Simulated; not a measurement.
Reactions of `N[SiH2]O[SiH2]N`.

Calculated with an electronic-structure code (gas phase, PBE0-D4/def2-TZVP geometries, no zero-point term in ΔE). CBS: MP2 limit from def2 TZ/QZ plus the TZ coupled-cluster correction, frozen cores. This one scheme is used for every species. Elements past krypton have def2 core potentials. For Ge, Se, Sn outer-core shells are correlated without core-valence functions, which leaves a few kJ/mol of doubt a bond. Scalar relativity is left out up to krypton. Each species was taken in one conformer, which may not be the lowest.

Problem. Order these by ΔE at CCSD(T)/CBS, lowest first. (An estimate is asked.)
A. `N[SiH2]O[SiH2]N` + `CC(C)=O` → `CC(=O)[SiH2]N` + `CO[SiH2]N`
B. `N[SiH2]O[SiH2]N` + `C[SeH]` → `N[SiH2][SeH]` + `CO[SiH2]N`
C. `N[SiH2]O[SiH2]N` + `COBO` → `N[SiH2]O[SiH](N)O` + `BOC`
D. `N[SiH2]O[SiH2]N` + `CCCl` → `N[SiH2]CCl` + `CO[SiH2]N`
E. `N[SiH2]O[SiH2]N` + `CO[Si](N)(O)O` → `N[SiH2]O[Si](N)(O)O` + `CO[SiH2]N`
F. `N[SiH2]O[SiH2]N` + `[NH2][GeH2][SiH](N)O` → `N[SiH2][SiH](N)O` + `N[SiH2][O][GeH2][NH2]`
G. `N[SiH2]O[SiH2]N` + `N=[CH][SnH3]` → `N=C[SiH2]N` + `N[SiH2][O][SnH3]`
H. `N[SiH2]O[SiH2]N` + `CB(C)C=O` → `CB(C)[SiH2]N` + `N[SiH2]OC=O`

Solution. E (-1.4 kcal/mol), C (+2.4 kcal/mol), G (+15.8 kcal/mol), F (+21.6 kcal/mol), B (+24.6 kcal/mol), H (+31.2 kcal/mol), D (+46.0 kcal/mol), A (+54.0 kcal/mol).

Largest T1 diagnostic: 0.015, for `N[SiH2]OC=O`.

Wall-clock times of runs on species here (6 to 15 atoms): PBE0-D4/def2-TZVP relaxation (22 runs), 6 s to 3.5 min each on 2 to 4 threads, plus one NVIDIA H100 GPU for 7 of the runs; PBE0-D4/def2-TZVP vibrational analysis (12 runs), 28 s to 4.7 min each on 2 to 4 threads. They ran on various AMD EPYC, Arm Neoverse and Intel Xeon processors (where recorded). Some hosts and some GPUs were shared, and the program was a development build.
